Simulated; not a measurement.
Gas-phase electronic energies from the program, PBE0-D4/def2-TZVP geometries. CCSD(T)/CBS is the MP2 limit (def2-TZVPP, def2-QZVPP) plus CCSD(T) − MP2 in def2-TZVPP, frozen cores. This one scheme is used for every species. For Br, Ge outer-core shells are correlated without core-valence functions, which leaves a few kJ/mol of doubt a bond. Scalar relativity is left out up to krypton.

`[GeH3]/[CH]=C\Br` + NH₃ → `[NH2][GeH3]` + `C=CBr`  (ligand exchange at a Ge–C bond)

| species | MP2/def2-QZVPP energy (Eh) |
| --- | --- |
| `[GeH3]/[CH]=C\Br` | -4727.98394 |
| NH₃ | -56.47584 |
| `[NH2][GeH3]` | -2133.56701 |
| `C=CBr` | -2650.89277 |

(1) Work out ΔE.

Largest T1 diagnostic among the species: 0.011.

Answers

(1) ΔE = (-2133.56701) + (-2650.89277) − (-4727.98394) − (-56.47584) = 0.00000 Eh = 0.0 kJ/mol. CCSD(T)/CBS gives -1.7 kJ/mol.

The D4 term adds +7.0 kJ/mol with B3LYP and +3.9 kJ/mol with PBE0; it sums over pairs of atoms, weighted by their polarisabilities, and B3LYP, whose exchange is more repulsive, gets the larger term. In def2-TZVPP, CCSD(T) changes the Hartree–Fock value by +19.8 kJ/mol (the triples alone add +2.9 kJ/mol) and MP2 changes it by +22.7 kJ/mol.

B3LYP here is the variant with VWN-RPA as its local correlation; programs differ in this.

Wall times of runs on species here (4 to 9 atoms): PBE0-D4/def2-TZVPP single point (4 runs), 0.46 to 3.2 s each; PBE0-D4/def2-TZVP vibrational analysis (3 runs), 7.5 to 38 s each. They ran on 2 to 4 threads of AMD EPYC 7R13 or Arm Neoverse V2 (where recorded). Some hosts were shared, and the program was a development build.
